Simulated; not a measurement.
`[AlH2][PH][SiH]1C[SiH2]1`, charge 0, multiplicity 1.

Q: Give a relaxed structure at PBE0-D4/def2-TZVP. (Best estimate.)

A: Computed: 
Z-matrix (Å, degrees):
```
Al
Si 1 2.756
Si 1 2.626 2 53.4
P 1 2.462 2 98.9 3 -23.0
H 1 1.586 2 111.6 3 96.7
H 1 1.587 2 92.7 3 -133.3
C 2 1.912 1 105.0 3 21.1
H 2 1.482 1 118.1 3 -105.3
H 2 1.481 1 96.0 3 135.1
H 3 1.483 1 103.6 2 97.8
H 4 1.426 1 89.8 2 -66.1
H 7 1.087 2 117.7 1 -139.0
H 7 1.089 2 112.4 1 88.8
```
This is one stationary point; other conformers may exist.

Wall time of a run on this molecule: PBE0-D4/def2-TZVP vibrational analysis, 4.7 min. It ran on 4 threads of Arm Neoverse V2. Shared host; development build.
